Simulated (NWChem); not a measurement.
|  | SMILES | formula | geometry optimised at |
|---|---|---|---|
| A | [OH][Cr](=[S])(=[S])[F] | CrHS2OF | PBE-D3(BJ)/def2-SVP |
| B | C#C[Si](F)(F)Cl | C2HClF2Si | PBE0/def2-SVP |
| C | CCOBO | C2H7BO2 | PBE0/def2-SVP |
| D | C[Si](O)(O)S | CH6O2SSi | B3LYP/6-31G* (spherical d) |

Q: Rank by dipole moment, lowest first, as NWChem gives it at N12/6-31G*. Flexible species stand in one conformer each, which need not be the lowest.

A: D (0.96 D), C (1.35 D), A (2.02 D), B (2.62 D)
